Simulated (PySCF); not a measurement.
Atoms are numbered as in `[CH3:1][C:2]([CH3:3])([CH3:4])[N:5]1[SiH2:6][NH:7][SiH2:8][NH:9][SiH2:10]1`. Each H is labelled by its parent atom.

PySCF 2.14.0 with density-fitted response routines calculation with PBE0-D3(BJ)/def2-SVP geometry and shieldings: GIAO CAM-B3LYP/pcSseg-1; equivalent nuclei averaged, gas phase, non-relativistic, one conformer.

References, each an isolated molecule treated in the same way: TMS for ¹³C, ¹H, ²⁹Si; NH3 for ¹⁵N.

```
            atoms  nucleus  count  δ (ppm)
H(C1)/H(C3)/H(C4)       ¹H      9        ?
              Si8     ²⁹Si      1    -36.4
      H(N7)/H(N9)       ¹H      2     0.74
               C2      ¹³C      1        ?
           H(Si8)       ¹H      2     5.05
   H(Si6)/H(Si10)       ¹H      4     5.08
            N7/N9      ¹⁵N      2     35.7
               N5      ¹⁵N      1     74.2
         C1/C3/C4      ¹³C      3        ?
         Si6/Si10     ²⁹Si      2    -42.8
```

Q: Estimate the values marked ?.

A: 
- C2: 52.4 ppm, fully substituted sp3 carbon bonded to N; pulled downfield by the heteroatom
- C1/C3/C4: 32.6 ppm, methyl carbon; saturated and bonded to C and H only
- H(C1)/H(C3)/H(C4): 1.28 ppm, hydrogen on a methyl carbon

The OH or NH signal is concentration- and solvent-dependent in practice; the value given is the gas-phase one. Shifts are as computed, not scaled to solution data. Of 1211 compounds with measured shifts, 218 miss one by over three times the rms of a fit or turn the order of signals round; such compounds aren't used in these exercises. Experimental scales use liquid or dissolved standards, which lie at an offset from isolated NH3 (liquid NH3: subtract about 20 ppm).

Cost: the CAM-B3LYP/pcSseg-1 NMR shielding run behind this (27 atoms in its input) took 5.3 min (wall time) on one thread of Intel Xeon at 2.5 GHz, with a peak memory of 1.8 GiB. The host was shared with other jobs, which can slow a run.
